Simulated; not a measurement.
Values are calculated unless marked as measured or tabulated.
Ionisation ladder of caesium, from Cs22+ to Cs43+. Each ion is in the ground configuration listed by NIST, and IE = E(next ion) - E(this ion). Code: a radial shooting solver on a logarithmic mesh with Libxc functionals. Model: scalar-relativistic Kohn-Sham, PBEsol, spin-polarised, spherical densities, finite nucleus; open shells are filled with parallel spins first (spin-orbit coupling, left out, can overturn this in heavy ions); Fermi nuclear charge, rms radius 4.8041 fm.

species      configuration  E (hartree)  IE, Delta-SCF (eV)  -e(HOMO) (eV)     HOMO  <r> HOMO (bohr)  IE, NIST (eV)       kind  error (eV)
Cs22+    [Ar] 3d10 4s2 4p3   -7568.4992              711.43         694.54    4p up            0.645            700     theory       +11.4
Cs23+    [Ar] 3d10 4s2 4p2   -7542.3546              745.64         728.81    4p up            0.639            753     theory        -7.4
Cs24+    [Ar] 3d10 4s2 4p1   -7514.9528              779.48         762.92    4p up            0.634            791     theory       -11.5
Cs25+        [Ar] 3d10 4s2   -7486.3075              880.94         864.43       4s            0.612            875     theory        +5.9
Cs26+        [Ar] 3d10 4s1   -7453.9336              919.98         903.29    4s up            0.607          916.1  semi-emp.        +3.9
Cs27+            [Ar] 3d10   -7420.1249              1598.2         1558.1       3d            0.265           1592     theory        +6.2
Cs28+             [Ar] 3d9   -7361.3920              1680.4         1639.6  3d down            0.262           1672     theory        +8.4
Cs29+             [Ar] 3d8   -7299.6397              1763.7         1722.4  3d down            0.259           1757     theory        +6.7
Cs30+             [Ar] 3d7   -7234.8238              1848.2         1806.4  3d down            0.256           1848     theory        +0.2
Cs31+             [Ar] 3d6   -7166.9046              1933.5         1891.3  3d down            0.253           1936     theory        -2.5
Cs32+             [Ar] 3d5   -7095.8479              2045.2         2001.1    3d up            0.249           2029     theory       +16.2
Cs33+             [Ar] 3d4   -7020.6886              2135.5         2090.8    3d up            0.246           2137     theory        -1.5
Cs34+             [Ar] 3d3   -6942.2116              2226.9         2181.6    3d up            0.244           2230     theory        -3.1
Cs35+             [Ar] 3d2   -6860.3753              2319.3         2273.6    3d up            0.241           2329     theory        -9.7
Cs36+             [Ar] 3d1   -6775.1424              2412.6         2366.5    3d up            0.239           2422     theory        -9.4
Cs37+                 [Ar]   -6686.4819              2713.1         2672.7       3p            0.267           2683     theory       +30.1
Cs38+         [Ne] 3s2 3p5   -6586.7763              2795.8         2755.6  3p down            0.265           2767     theory       +28.8
Cs39+         [Ne] 3s2 3p4   -6484.0318              2877.3         2837.9  3p down            0.264           2859     theory       +18.3
Cs40+         [Ne] 3s2 3p3   -6378.2921              2985.5         2943.6    3p up            0.261           2945     theory       +40.5
Cs41+         [Ne] 3s2 3p2   -6268.5771              3070.9         3029.2    3p up            0.260           3118     theory       -47.1
Cs42+         [Ne] 3s2 3p1   -6155.7243              3155.0         3114.1    3p up            0.258           3214     theory       -59.0
Cs43+             [Ne] 3s2   -6039.7811              3401.1         3364.6       3s            0.265           3392     theory        +9.1

Reference values: NIST Atomic Spectra Database (exp. = measured, semi-emp. = semi-empirical, theory = theoretical value adopted there). The ionisation energy per charge of the ion left behind rises most, in proportion, at Cs27+ ([Ar] 3d10), from 34.073 to 57.079 eV. Open shells are spherical and high-spin; term and fine-structure splittings are not resolved. Spin-orbit splitting is averaged out at the scalar-relativistic level.

Timing: 23 timed runs behind this needed 0.09 to 0.17 s of wall time each (median 0.13 s), on one thread (processor not recorded).
